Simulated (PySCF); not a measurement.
Cl$_{2}$FGa (SMILES [F][Ga]([Cl])[Cl]), singlet, geometry from GFN2-xTB (such geometries of metal compounds can be far from the true shape).

Input for PySCF:
```python
from pyscf import gto, scf, dft, solvent

mol = gto.M(
    atom='''
Ga    0.17122245   -0.03872298   -0.01887444
F     1.88590453   -0.42650859   -0.20788970
Cl   -0.64448431   -0.64260975    1.79302291
Cl   -0.66616491    0.93902091   -1.64854557
''',
    basis='6-31g',
    verbose=4,
)

mf = dft.RKS(mol)
mf.xc = 'm062x'
mf = mf.PCM()
mf.with_solvent.method = 'SS(V)PE'
mf.with_solvent.eps = 78.3553
mf.kernel()
```

Question: What is the computed total energy (M062X/6-31G, SS(V)PE(water) in PySCF)?

Answer: -2944.758375 Ha

Question: Give the number of basis functions at the level M062X/6-31G, SS(V)PE(water).

Answer: 62

Question: What dipole moment does M062X/6-31G, SS(V)PE(water) give?

Answer: 1.39 D

Question: What is the computed nuclear repulsion energy (M062X/6-31G, SS(V)PE(water))?

Answer: 442.5274 Eh

Question: What HOMO-LUMO gap does M062X/6-31G, SS(V)PE(water) give?

Answer: 9.91 eV

Question: Estimate the HOMO energy that M062X/6-31G, SS(V)PE(water) returns for this input.

Answer: -11.09 eV
